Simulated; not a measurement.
Ideal-gas functions of `O=C[SiH2]Cl` at 800 K and 1 bar, from a frequency run at PBE0-D4/def2-TZVP.

Molar mass 94.57 g/mol, point group Cs (symmetry number 1), electronic degeneracy 1, moments of inertia 32.048, 248.935, 274.968 u Å². Harmonic wavenumbers (cm⁻¹, unscaled): 49, 122, 309, 459, 557, 669, 705, 834, 904, 933, 1375, 1782, 2249, 2264, 2858.

Use S(trans) = R[1.5 ln M + 2.5 ln T − 1.1517]; rotational temperatures θ = 24.2544 K / I; S(rot) = R[ln(√π/σ · √(T³/θAθBθC)) + 1.5]; for each mode x = 1.438777 ν̃/T, S = R[x/(eˣ − 1) − ln(1 − e⁻ˣ)] and H = RT x/(eˣ − 1); 1 cm⁻¹ = 0.0119627 kJ/mol; R = 8.31446 J/(mol·K).

**Question.** By hand: the entropy, in J/(mol·K).

**Answer.** Translation 186.1. Rotation: θ = 0.7568, 0.0974, 0.0882 K, giving 121.5. Vibration, mode by mode: 28.51, 20.94, 13.31, 10.14, 8.64, 7.26, 6.88, 5.68, 5.13, 4.92, 2.63, 1.47, 0.75, 0.73, 0.30, in all 117.3. Electronic 0.0. Sum 424.9 J/(mol·K).

**Question.** By hand: H − E and G − E in kJ/mol, counted from the electronic energy.

**Answer.** Zero-point energy ½ × 16069 × 0.0119627 = 96.1; thermal vibration 43.8; translation, rotation and pV give 4 RT = 26.6. H − E = 166.5 kJ/mol, and G − E = 166.5 − 800 × 424.9/1000 = -173.4 kJ/mol.

Vibration gives 28 % of the entropy, 49.5 J/(mol·K) of it from the modes under 150 cm⁻¹: soft modes count most, and the harmonic formula is weakest for them. The sum counts one conformer and one mirror image; others add a mixing term.

Wall times of runs on this molecule (7 atoms): PBE0-D4/def2-TZVP relaxation, 19 s; PBE0-D4/def2-TZVP vibrational analysis, 84 s. They ran on 2 threads of Arm Neoverse V2. The hosts were shared, so the times are rough. The program was a development build.
